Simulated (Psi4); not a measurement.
Cl3Sb, singlet, at a GFN2-xTB geometry (all electrons, no relativity). Base run: PBE0/STO-3G (Psi4).

Geometry (Å):
```xyz
4

Sb     0.0048    -0.0008     0.6193
Cl    -1.7602    -0.9656    -0.6068
Cl     0.0360     2.0042    -0.6171
Cl     1.7097    -1.0362    -0.6340
```
All else is at Psi4's defaults, with exact integrals.
Base energy -7618.46754 Eh.

The base run was repeated with changes; each row names its change, and settings that it needs were set with it.

| change | ΔE vs base (eV) | <S^2> | SCF cycles | dipole (D) |
|---|---|---|---|---|
| base | 0.00 | 0.000 | 5 | 2.81 |
| charge = 1; multiplicity = 4 | ? | ? | 29 | - |
| charge = 1; multiplicity = 2 | ? | ? | 6 | - |
| charge = 0; multiplicity = 3 | 4.59 | 2.004 | 19 | 3.50 |
| charge = -1; multiplicity = 2 | 2.77 | 0.752 | 7 | - |
| charge = 0; multiplicity = 5 | 10.25 | 6.001 | 9 | 2.14 |
| charge = 2; multiplicity = 1 | 24.94 | 0.000 | 7 | - |
| reference = unrestricted | 0.00 | 0.000 | 5 | 2.81 |

Task: Complete the blanks.

Result: 
- charge = 1; multiplicity = 4, ΔE vs base (eV): 14.31
- charge = 1; multiplicity = 4, <S^2>: 3.753
- charge = 1; multiplicity = 2, ΔE vs base (eV): 8.89
- charge = 1; multiplicity = 2, <S^2>: 0.757

Open shells are given as the SCF converged; they aren't shown to be the lowest states, and a large step between rows can be another state.

All states are at the same geometry, so the differences are vertical. Another spin state of an ion may lie lower. Anions depend strongly on diffuse functions, and one that lies above the neutral species isn't bound at this level. A row whose <S^2> is well above S(S+1) is a mixture of spin states.
